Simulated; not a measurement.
Reactions of CH$_{9}$NOSi$_{2}$, SMILES `N[SiH2][SiH2]CO`.

Gas-phase electronic energies from the program, PBE0-D4/def2-TZVP geometries. CCSD(T)/CBS adds triple-zeta CCSD(T) − MP2 to the extrapolated MP2 energy (def2 sets, frozen cores). This one scheme is used for every species. Functionals use def2-TZVPP. def2 core potentials past Kr. For Sb outer-core shells are correlated without core-valence functions, which leaves a few kJ/mol of doubt a bond. Each species was taken in one conformer, which may not be the lowest.

```
                                                            reaction  PBE0-D4 (eV)
                              `N[SiH2][SiH2]CO` → `C[SiH2][SiH](N)O`         -2.24
 `N[SiH2][SiH2]CO` + `C#C[SiH2]O` → `OC[SiH2][SiH2]O` + `C#C[SiH2]N`          0.00
       `N[SiH2][SiH2]CO` + `C#COC=O` → `O=CO[SiH2]CO` + `C#C[SiH2]N`         -2.40
`N[SiH2][SiH2]CO` + `S=[CH][SbH2]` → `N[SiH2]C=S` + `OC[SiH2][SbH2]`         -0.73
                             `N[SiH2][SiH2]CO` → `CN([SiH3])[SiH2]O`         -1.89
       `N[SiH2][SiH2]CO` + `O[SiH3]` → `OC[SiH2]O[SiH3]` + `N[SiH3]`         -1.08
                              `N[SiH2][SiH2]CO` → `C[SiH](N)O[SiH3]`         -3.34
              `N[SiH2][SiH2]CO` + CH₃NH₂ → `CN[SiH2][SiH2]N` + CH₃OH         -0.60
```

Problem. Give the CCSD(T)/CBS values in the same order. (Estimate.)

Solution. The program gave: -2.35, -0.01, -2.75, -0.76, -2.14, -1.28, -3.63, -0.65 eV.

Largest T1 diagnostic: 0.017, for `S=[CH][SbH2]`.

Wall times of runs on species here (6 to 15 atoms): PBE0-D4/def2-TZVPP single point (18 runs), 0.6 to 12 s each on 2 to 4 threads, plus one NVIDIA H100 GPU for 3 of the runs; PBE0-D4/def2-TZVP vibrational analysis (9 runs), 15 s to 3.7 min each on 2 to 4 threads. They ran on various AMD EPYC, Arm Neoverse and Intel Xeon processors (where recorded). Some hosts and some GPUs were shared, and the program was a development build.
